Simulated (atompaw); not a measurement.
# How hard is this potassium (K) PAW (atompaw) potential?

```json
{"Element": "potassium", "Generator": "atompaw 4.2.0.5", "Type": "PAW", "Functional": "PBE", "Relativity": "scalar-relativistic", "Frozen core": "[Ar]", "Valence charge": "1", "Reference configuration": "4s1 4p0", "Partial waves": "4s (bound): rc 3.00 bohr; 4s channel at 5.05 Ry: rc 3.00 bohr; 4p (bound, empty): rc 3.00 bohr; 4p channel at 2.8 Ry: rc 3.00 bohr; 3d channel at 0.05 Ry: rc 3.00 bohr; 3d channel at 2.6 Ry: rc 3.00 bohr", "Local potential": "bessel scheme, radius 2.40 bohr", "Core correction": "smooth core density matched at 2.85 bohr", "Augmentation charge": "sinc compensation charge, radius 2.90 bohr; PAW radius 3.00 bohr; waves and projectors: custom rrkj vanderbiltortho"}
```

The pseudo-atom Hamiltonian at the reference potential is diagonalised in spherical Bessel functions j_l(qr) that vanish at 20 bohr, with q² up to the cutoff. All-electron valence levels (Ry): 4s -0.1704, 4p -0.0591.

**Question.** How do the lowest levels (Ry) of each channel move with the cutoff, and are there ghosts?

**Answer.**

```json
{"cutoff (Ry)": "8", "s #1": "-0.5680", "s #2": "-0.1555", "p #1": "-0.0634", "p #2": "0.0479", "p #3": "0.1856", "d #1": "0.0131", "f #1": "0.0843", "f #2": "0.2027", "Σ f·Δε (mRy)": "14.9"}
{"cutoff (Ry)": "10", "s #1": "-0.6213", "s #2": "-0.1687", "p #1": "-0.0637", "p #2": "0.0477", "p #3": "0.1852", "d #1": "0.0127", "f #1": "0.0843", "f #2": "0.2027", "Σ f·Δε (mRy)": "1.7"}
{"cutoff (Ry)": "12", "s #1": "-0.6314", "s #2": "-0.1701", "p #1": "-0.0710", "p #2": "0.0417", "p #3": "0.1657", "d #1": "0.0126", "f #1": "0.0843", "f #2": "0.2027", "Σ f·Δε (mRy)": "0.3"}
{"cutoff (Ry)": "15", "s #1": "-0.6319", "s #2": "-0.1702", "p #1": "-0.6280", "p #2": "-0.0585", "p #3": "0.0505", "d #1": "0.0126", "f #1": "0.0843", "f #2": "0.2027", "Σ f·Δε (mRy)": "0.3"}
{"cutoff (Ry)": "18", "s #1": "-0.6322", "s #2": "-0.1704", "p #1": "-0.6351", "p #2": "-0.0585", "p #3": "0.0505", "d #1": "0.0126", "f #1": "0.0843", "f #2": "0.2027", "Σ f·Δε (mRy)": "0.1"}
{"cutoff (Ry)": "400", "s #1": "-0.6324", "s #2": "-0.1704", "p #1": "-0.6810", "p #2": "-0.0588", "p #3": "0.0503", "d #1": "0.0126", "f #1": "0.0843", "f #2": "0.2027", "Σ f·Δε (mRy)": "0.0"}
```

Result: ghost states, extra bound levels that the all-electron valence spectrum of the same l lacks: p at -9.3 eV, s at -8.6 eV (a true bound ghost makes a file unfit for plane-wave use); 10 mRy is reached at 10 Ry and 1 mRy at 12 Ry.

The cutoffs count occupied waves only; the empty 4p level needs 15 Ry at the loose tolerance.

Time and hardware: the atompaw run behind this took 4.3 s on one thread (processor not recorded).
